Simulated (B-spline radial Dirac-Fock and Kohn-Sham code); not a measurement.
# Rn⁴⁺: L3-M23M23 lines in intermediate coupling

System: Rn⁴⁺, configuration [Xe] 4f14 5d10 6s2 6p2.

Method: Dirac-Fock energy differences between relaxed states, corrected for Breit and QED terms. Computed with a radial atomic solver. The two-hole levels come from diagonalising the Coulomb interaction among the jj configurations; intensities are independent-particle Coulomb rates. Kinetic energies are from the vacuum level. Electron correlation is not included. Open outer shells are spectators and are not coupled to the holes.

| kinetic energy (eV) | J | leading jj holes (weight) | leading LS term (weight) |
| --- | --- | --- | --- |
| 6147.2 | 0 | M2M2 (1.00) | ³P0 (0.65) |
| 6777.9 | 2 | M2M3 (1.00) | ¹D2 (0.68) |
| 6789.4 | 1 | M2M3 (1.00) | ³P1 (1.00) |
| 7386.5 | 0 | M3M3 (1.00) | ¹S0 (0.65) |
| 7409.2 | 2 | M3M3 (1.00) | ³P2 (0.68) |

The intensity is shared as follows: 7409.2 eV 41.0 %, 6777.9 eV 32.1 %, 6789.4 eV 14.1 %, 7386.5 eV 12.7 %, 6147.2 eV 0.0 %.

The strongest line, by its leading LS label ³P2, lies at 7409.2 eV. The mean weight of the leading component is 1.00 in jj and 0.73 in LS coupling, so jj labels describe these levels better.

Run: 75 s of CPU time on 1 thread of Intel(R) Xeon(R) Platinum 8375C CPU @ 2.90GHz (shared host), peak memory 0.65 GiB.
